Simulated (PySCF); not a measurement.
Job file and geometry (Å, from PBE0-D3(BJ)/def2-SVP) of an NMR shielding run on Hf(eta5-pyrrolyl)Cl3, C4H4Cl3HfN, GIAO PBE0/pcSseg-1 Hf:def2-TZVP NMR shielding, core potentials past Kr, else non-relativistic, gas phase (PySCF 2.14.0, density-fitted response routines); density fitting, a coarse starting grid and PySCF grid level 2 are the driver's defaults:

```
$ OMP_NUM_THREADS=1 python probes_run.py task.json out

{"job": {"kind": "nmr", "xc": "PBE0", "basis": {"default": "pcSseg-1", "Hf": "def2-TZVP"}}, "charge": 0, "multiplicity": 1}
Hf    -0.114297    -0.312066    -1.284401
N     -0.752869    -1.060406     0.867211
C     -1.209460     0.224365     0.838468
C     -0.140893     1.143296     0.871910
C      1.034783     0.364517     0.947872
C      0.606948    -0.978522     0.952645
H     -2.277201     0.438032     0.768160
H     -0.209997     2.228928     0.823884
H      2.062749     0.722577     0.968233
H      1.221378    -1.880034     0.986992
Cl     2.085846    -0.323367    -2.113993
Cl    -1.142683     1.536346    -2.306578
Cl    -1.133673    -2.155786    -2.298223
```

**Question.** Write the output of this run.

**Answer.** 
```
coarse grid: 63520 points
cycle   1  E = -1637.5855189484  dE = -1.749e+01  |g| = 6.301e-01  |ddm| = 6.507e+00
cycle   2  E = -1637.5271453262  dE =  5.837e-02  |g| = 7.665e-01  |ddm| = 1.724e+00
cycle   3  E = -1637.6866147568  dE = -1.595e-01  |g| = 1.950e-01  |ddm| = 1.004e+00
cycle   4  E = -1637.6960557707  dE = -9.441e-03  |g| = 5.595e-02  |ddm| = 2.383e-01
cycle   5  E = -1637.6966980698  dE = -6.423e-04  |g| = 1.386e-02  |ddm| = 5.889e-02
cycle   6  E = -1637.6967340052  dE = -3.594e-05  |g| = 7.513e-03  |ddm| = 2.091e-02
cycle   7  E = -1637.6967468649  dE = -1.286e-05  |g| = 1.750e-03  |ddm| = 7.756e-03
cycle   8  E = -1637.6967475668  dE = -7.019e-07  |g| = 3.817e-04  |ddm| = 1.650e-03
final grid: 127928 points
cycle   9  E = -1637.6966070694  dE = -1.601e-07  |g| = 5.460e-04  |ddm| = 2.452e-03
cycle  10  E = -1637.6966069531  dE =  1.163e-07  |g| = 9.059e-04  |ddm| = 1.184e-03
cycle  11  E = -1637.6966071336  dE = -1.805e-07  |g| = 1.010e-04  |ddm| = 7.912e-04
cycle  12  E = -1637.6966071362  dE = -2.557e-09  |g| = 1.231e-05  |ddm| = 1.056e-04
cycle  13  E = -1637.6966071362  dE = -3.320e-11  |g| = 3.579e-06  |ddm| = 1.610e-05
converged SCF energy = -1637.6966071362

GIAO shielding tensors (ppm)
atom      isotropic    diamagn.    paramagn.     s11        s22        s33       span
  0 Hf         nan         nan         nan        nan        nan        nan        nan
  1 N      -49.076     321.040    -370.116   -296.833    -93.813    243.420    540.253
  2 C       46.082     253.248    -207.166    -26.677     36.065    128.857    155.535
  3 C       53.479     252.800    -199.320    -23.341     24.100    159.679    183.020
  4 C       52.121     252.746    -200.625    -25.826     22.174    160.015    185.840
  5 C       46.958     253.345    -206.387    -25.063     37.269    128.667    153.730
  6 H       23.624      30.565      -6.941     21.711     23.548     25.613      3.901
  7 H       24.019      31.353      -7.334     22.677     23.802     25.576      2.899
  8 H       23.931      31.396      -7.466     22.717     23.724     25.351      2.635
  9 H       23.674      30.551      -6.878     21.605     23.659     25.757      4.152
 10 Cl     553.854    1149.162    -595.308    139.828    660.958    860.776    720.948
 11 Cl     551.691    1149.148    -597.457    136.428    662.093    856.552    720.124
 12 Cl     494.722    1148.774    -654.052    151.516    350.596    982.054    830.538
```

**Question.** Turn these shieldings into chemical shifts. Chemical shifts δ = σref − σ; $^{15}$N (265.67 ppm) vs NH3; TMS for $^{13}$C (184.41 ppm), $^{1}$H (31.27 ppm); $^{35}$Cl (943.27 ppm) against HCl, all at this level.

**Answer.** Averaging equivalent atoms: N 1: 314.7; C 2/5: 137.9; C 3/4: 131.6; H 6/9: 7.62; H 7/8: 7.29; Cl 10/11/12: 410 ppm. No reference was computed at this level for Hf. Experimental scales use liquid or dissolved standards, which lie at an offset from isolated NH3 (liquid NH3: subtract about 20 ppm). Unscaled 15N shifts of sp2 nitrogen come out 20 to 40 ppm too high even then.

Hf is described by an effective core potential, so it has no shielding of its own here; spin–orbit effects on the atoms bonded to it, which can be large, are absent, and the values of these neighbours are rough. The averaged Cl atoms aren't alike in the static structure (σ from 495 to 554 ppm); the average presumes fast exchange among these sites.

Size and cost of the density-fitted run: 217 basis functions, 74 s wall time on 1 thread of an Intel Xeon Platinum 8259CL, shared host; peak memory 1.3 GiB.
